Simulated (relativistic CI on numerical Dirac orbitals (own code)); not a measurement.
Electric-dipole transitions in Bh XLVIII

Computed by Dirac-Coulomb-Breit CI, orbitals from a KLI potential per configuration, model QED (radiative potential, 1s self-energy scaled to tabulated hydrogen-like ionisation energies), unscaled Slater integrals (own radial code, finite nucleus).

CI space (outside the closed core [Kr]): 4d10 4f14, 4d10 4f13 5s, 4d10 4f12 5s2, 4d10 4f13 5p, 4d10 4f12 5s 5p, 4d9 4f14 5s, 4d10 4f13 5d, 4d10 4f12 5p2, 4d9 4f13 5s2, 4d10 4f12 5s 5d, 4d10 4f13 5f, 4d9 4f13 5s 5p, 4d10 4f12 5p 5d, 4d9 4f14 5p, 4d10 4f13 6s, 4d10 4f13 5g. Levels of other configurations are missing.

```csv
λ vac (Å),Lower,Upper,A (s⁻¹),E lower (eV),E upper (eV)
22.284,4d10 4f13 5s 3F°_3 [5],4d9 4f14 5s 3D_2 [105],6.63e+12,378.91,935.29
25.548,4d10 4f13 5s 1F°_3 [3],4d9 4f14 5s 1D_2 [53],4.84e+12,350.08,835.37
25.558,4d10 4f13 5p 3D_3 [6],4d9 4f14 5p 3P°_2 [106],5.24e+12,451.42,936.53
25.589,4d10 4f13 5p 3G_4 [7],4d9 4f14 5p 3F°_3 [107],4.74e+12,452.33,936.85
25.594,4d10 4f13 5s 3F°_4 [2],4d9 4f14 5s 3D_3 [52],4.55e+12,348.90,833.33
33.891,4d10 4f13 5p 3G_4 [7],4d10 4f13 5d 3G°_4 [46],2.11e+12,452.33,818.16
33.946,4d10 4f13 5p 3D_3 [6],4d10 4f13 5d 3F°_3 [42],2.66e+12,451.42,816.66
34.146,4d10 4f13 5p 3G_3 [8],4d10 4f13 5d 3H°_4 [66],3.59e+12,480.67,843.77
34.184,4d10 4f13 5p 3G_4 [7],4d10 4f13 5d 3H°_5 [41],3.59e+12,452.33,815.03
34.403,4d10 4f13 5p 3D_3 [6],4d10 4f13 5d 3P°_2 [40],3.06e+12,451.42,811.81
38.774,4d10 4f12 5s2 3H_6 [18],4d10 4f12 5s 5p 3H°_6 [136],3.10e+12,709.24,1029.01
38.775,4d10 4f12 5s2 3H_5 [22],4d10 4f12 5s 5p 3H°_5 [188],2.74e+12,737.42,1057.17
38.883,4d10 4f12 5s2 3F_4 [19],4d10 4f12 5s 5p 3G°_5 [138],2.68e+12,711.35,1030.22
38.976,4d10 4f12 5s2 3F_4 [19],4d10 4f12 5s 5p 3F°_4 [137],2.60e+12,711.35,1029.45
39.006,4d10 4f12 5s2 1G_4 [23],4d10 4f12 5s 5p 3G°_5 [191],2.80e+12,740.06,1057.92
39.042,4d10 4f12 5s2 3H_5 [22],4d10 4f12 5s 5p 3I°_6 [183],3.07e+12,737.42,1054.98
39.063,4d10 4f12 5s2 1I_6 [26],4d10 4f12 5s 5p 1K°_7 [200],2.95e+12,748.84,1066.24
39.079,4d10 4f12 5s2 3H_6 [18],4d10 4f12 5s 5p 3I°_7 [133],3.08e+12,709.24,1026.51
39.219,4d10 4f12 5s2 1I_6 [26],4d10 4f12 5s 5p 1H°_5 [197],2.52e+12,748.84,1064.98
39.222,4d10 4f12 5s2 3H_6 [18],4d10 4f12 5s 5p 3G°_5 [131],2.26e+12,709.24,1025.35
39.360,4d10 4f13 5s 3F°_4 [2],4d10 4f13 5p 3F_4 [13],1.34e+12,348.90,663.89
39.508,4d10 4f13 5s 1F°_3 [3],4d10 4f13 5p 3F_4 [13],9.16e+11,350.08,663.89
39.617,4d10 4f13 5s 3F°_2 [4],4d10 4f13 5p 3F_2 [16],1.72e+12,377.94,690.90
39.781,4d10 4f13 5s 1F°_3 [3],4d10 4f13 5p 1F_3 [12],1.67e+12,350.08,661.75
39.891,4d10 4f13 5s 3F°_4 [2],4d10 4f13 5p 3G_5 [10],2.19e+12,348.90,659.70
39.898,4d10 4f13 5s 3F°_3 [5],4d10 4f13 5p 3G_4 [15],2.19e+12,378.91,689.67
40.029,4d10 4f13 5s 1F°_3 [3],4d10 4f13 5p 1D_2 [11],2.01e+12,350.08,659.81
64.710,4d10 4f13 5p 3F_4 [13],4d10 4f13 5d 3G°_5 [83],5.58e+11,663.89,855.50
64.714,4d10 4f13 5p 3G_5 [10],4d10 4f13 5d 3H°_6 [76],7.72e+11,659.70,851.29
64.733,4d10 4f13 5p 3G_4 [15],4d10 4f13 5d 3H°_5 [95],7.87e+11,689.67,881.20
```

Terms are leading LS components. Brackets give the number of a level in order of energy, since labels repeat. The list gives strong lines, with weight on those to low levels, without lines whose two gauges differ by over a factor of 2.5, among the lowest 200 of 1519 levels, so that lines to higher ones, which can be the strongest, are missing. Levels whose partners in the same complex of configurations lie outside the list can be far off, and so can their lines. Rates are taken at the computed energies, electric ones in the length gauge.

At this charge energies of transitions that change n are usually good to better than 1 %, and those within a shell (Δn = 0) to a few per cent.

From the table, what is the radiative lifetime of 4d10 4f13 5p 3F_4?

The listed rates from this level add up to about 2.26e+12 s⁻¹, 100 % of its decay; with all channels τ = 4.42e-13 s.

LS names give the leading component of a level, which can be under half, so a name can repeat, a term be missing and a line seem to break the LS rules.

Time and hardware: the calculation behind this needed 2 s of wall time on one thread (processor not recorded).
